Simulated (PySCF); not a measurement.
Run record: excited-state job, `C=[CH][GeH]([Cl])[CH]=C`.

Computed with TDDFT PBE0/def2-SVPD, vertical, gas phase, core orbitals frozen in the response (PySCF 2.14.0, density-fitted response routines). Geometry: GFN2-xTB. The input is one job of a driver script: a line of settings, then coordinates in Å.

Command:
```bash
OMP_NUM_THREADS=1 python probes_run.py task.json out
```

Input:
```
{"job": {"kind": "uv", "xc": "PBE0", "basis": "def2-SVPD", "nstates": 6, "ntriplets": 2}, "charge": 0, "multiplicity": 1}
C      2.504999    -1.031351     0.580114
C      1.293016    -0.589772     0.868859
Ge     0.259348     0.608238    -0.301525
Cl     0.026783     2.459381     0.696835
C     -1.530332    -0.078685    -0.745413
C     -2.662585     0.520695    -0.418558
H      3.058879    -1.683064     1.239727
H      2.997113    -0.757645    -0.340708
H      0.823706    -0.879058     1.801158
H      1.075938     0.878934    -1.561833
H     -1.556355    -1.016503    -1.284544
H     -3.630325     0.113404    -0.672115
H     -2.664574     1.455912     0.120274
```

Output:
```
coarse grid: 51760 points
cycle   1  E = -2692.6604071176  dE = -1.494e-01  |g| = 5.534e-01  |ddm| = 5.247e+00
cycle   2  E = -2692.6408615110  dE =  1.955e-02  |g| = 6.583e-01  |ddm| = 1.961e+00
cycle   3  E = -2692.7200393934  dE = -7.918e-02  |g| = 4.089e-02  |ddm| = 1.128e+00
cycle   4  E = -2692.7202128474  dE = -1.735e-04  |g| = 3.146e-02  |ddm| = 9.331e-02
cycle   5  E = -2692.7204641094  dE = -2.513e-04  |g| = 8.668e-03  |ddm| = 4.244e-02
cycle   6  E = -2692.7204835697  dE = -1.946e-05  |g| = 8.455e-04  |ddm| = 1.538e-02
cycle   7  E = -2692.7204837210  dE = -1.513e-07  |g| = 4.420e-04  |ddm| = 2.003e-03
final grid: 107224 points
cycle   8  E = -2692.7204278280  dE =  1.269e-08  |g| = 6.660e-04  |ddm| = 7.043e-03
cycle   9  E = -2692.7204276204  dE =  2.076e-07  |g| = 1.107e-03  |ddm| = 2.280e-03
cycle  10  E = -2692.7204279464  dE = -3.260e-07  |g| = 8.552e-05  |ddm| = 1.395e-03
cycle  11  E = -2692.7204279485  dE = -2.071e-09  |g| = 9.689e-06  |ddm| = 1.393e-04
cycle  12  E = -2692.7204279485  dE = -1.637e-11  |g| = 5.543e-06  |ddm| = 2.347e-05
converged SCF energy = -2692.7204279485

Static polarisability (au): isotropic 92.289, principal 72.955 83.805 120.108

Singlet excitations
state   eV       nm        f      main configurations
  1   6.0911    203.5   0.01304   H->L 0.62, H-2->L 0.21
  2   6.4210    193.1   0.00975   H-2->L 0.37, H-1->L 0.24, H-2->L+1 0.10
  3   6.6591    186.2   0.04961   H-2->L 0.35, H-2->L+1 0.19, H-1->L 0.14
  4   6.7601    183.4   0.00579   H-2->L+1 0.31, H-3->L 0.24, H-1->L 0.21
  5   6.8772    180.3   0.01044   H-1->L+1 0.37, H-3->L 0.28, H-2->L+1 0.20
  6   7.0097    176.9   0.33927   H->L+1 0.42, H-3->L+1 0.22, H->L 0.09

Triplet excitations (Tamm-Dancoff, eV): 4.3425 4.3535
```

The SCF starts on a coarse grid where the log names one; the energy can jump when the final grid takes over, and dE then counts from the start density on the new grid. H and L stand for HOMO and LUMO; the number after each pair is its weight.

How does the lowest singlet excitation compare with the HOMO–LUMO gap?

HOMO -8.10 eV and LUMO -0.80 eV give a gap of 7.30 eV; S1 at 6.09 eV lies 1.21 eV below it.

Give the mean polarisability as a volume in Å³, and the ratio of the largest to the smallest principal value.

92.289 au × 0.148185 = 13.68 Å³; 120.108/72.955 = 1.65.

Summary of the converged run: HOMO -8.10 eV, LUMO -0.80 eV; lowest singlet 6.09 eV; lowest triplet 4.34 eV (Tamm–Dancoff); mean polarisability 92.3 au.

 The PBE0/def2-SVPD calculation is non-relativistic and has no spin–orbit coupling, an omission that weighs most on germanium.

How long does this job take on one thread of an AMD EPYC 7R43, shared host? And the peak memory of the process?

About 27 s, with 0.92 GiB resident at the peak, the Python interpreter and its libraries included.

One conformer stands for the species.
Labels such as C1 count atoms from 1, the log's own numbers from 0.
